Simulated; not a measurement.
Program: an electronic-structure code. Geometries: PBE0-D4/def2-TZVP. ΔE: electronic, gas phase. CBS: MP2 limit from def2 TZ/QZ plus the TZ coupled-cluster correction, frozen cores. Functionals use def2-TZVPP. B3LYP here is the variant with VWN-RPA as its local correlation; programs differ in this. For As outer-core shells are correlated without core-valence functions, which leaves a few kJ/mol of doubt a bond. Scalar relativity is left out up to krypton. One conformer a species, not always the lowest.

`OC([SiH3])[AsH2]` + `C[O][AlH2]` → `CO[AsH2]` + `O[CH]([AlH2])[SiH3]`  (redistribution)

Task: Is it downhill or uphill in electronic energy at CCSD(T)/CBS, and by how much? (An estimate is asked.)

Result: the program gave: Uphill: ΔE = +35.6 kcal/mol.

Task: What do these levels give: r2SCAN-D4, ωB97X-V, ωB97M-V, B2PLYP, PBE, B3LYP, HF/def2-TZVPP, MP2/def2-TZVPP, CCSD/def2-TZVPP, MP2/def2-QZVPP, SCS-MP2/def2-QZVPP, HF/CBS(def2)? (Estimate.)

Result: The calculation gave: r2SCAN-D4 34.5, ωB97X-V 33.5, ωB97M-V 33.7, B2PLYP 35.0, PBE 32.0, B3LYP 33.9, HF/def2-TZVPP 35.9, MP2/def2-TZVPP 37.0, CCSD/def2-TZVPP 35.9, MP2/def2-QZVPP 37.0, SCS-MP2/def2-QZVPP 36.1, HF/CBS(def2) 35.8 kcal/mol.

Largest T1 diagnostic among the species: 0.012.

From PBE to PBE0 (25 % exact exchange), in def2-TZVPP and without D4, ΔE moves by +1.4 kcal/mol.

Wall-clock times of runs on species here (8 to 11 atoms): PBE0-D4/def2-TZVPP single point (4 runs), 0.9 to 2.8 s each; PBE0-D4/def2-TZVP vibrational analysis (3 runs), 27 s to 2.1 min each. They ran on 2 to 4 threads of various Arm Neoverse and Intel Xeon processors (where recorded). Some hosts were shared, so the times are rough. The program was a development build.
